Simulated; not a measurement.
C3H11BClN, SMILES `C[NH2+][B-](C)(C)Cl`, relaxed with RKS PBE-D4/def2-SVP from a rough embedded geometry. The force threshold is 0.03 eV/Å; the program also tests the step.

The species carries charge 0 and has multiplicity 1.

Start:

```xyz
17

C    -1.272   -1.571    0.153
N    -1.088   -0.198   -0.126
B     0.272    0.368    0.338
C     0.368    2.016   -0.132
C     1.502   -0.406   -0.323
Cl    0.441    0.354    2.199
H    -0.542   -2.218   -0.379
H    -2.281   -1.896   -0.058
H    -1.079   -1.795    1.280
H    -1.834    0.344    0.327
H    -1.172   -0.090   -1.170
H     0.346    2.030   -1.247
H     1.313    2.354    0.258
H    -0.468    2.484    0.292
H     1.638   -1.396    0.154
H     1.378   -0.557   -1.394
H     2.478    0.177   -0.173
```

**Question.** By how much does the energy fall, and how many steps does the optimiser take? (Best estimate.)

**Answer.** The program gave: 72.52 kJ/mol, in 5 steps, 1 of them rejected.

**Question.** Which bonds change most? (An estimate is asked.)

**Answer.** The calculation gave: N2–B3 from 1.544 to 1.660 Å; B3–C4 from 1.717 to 1.613 Å; C1–N2 from 1.413 to 1.481 Å; C4–H14 from 1.047 to 1.113 Å.

**Question.** Give the relaxed structure. (Estimate.)

**Answer.** The calculation gave: 
```xyz
17

C    -1.306   -1.638    0.196
N    -1.069   -0.209   -0.109
B     0.397    0.440    0.321
C     0.333    1.982   -0.149
C     1.580   -0.445   -0.321
Cl    0.345    0.300    2.220
H    -0.593   -2.251   -0.383
H    -2.343   -1.938   -0.049
H    -1.105   -1.783    1.274
H    -1.771    0.375    0.374
H    -1.192   -0.026   -1.118
H     0.289    2.089   -1.258
H     1.250    2.512    0.178
H    -0.524    2.546    0.280
H     1.644   -1.479    0.078
H     1.509   -0.512   -1.431
H     2.556    0.036   -0.102
```
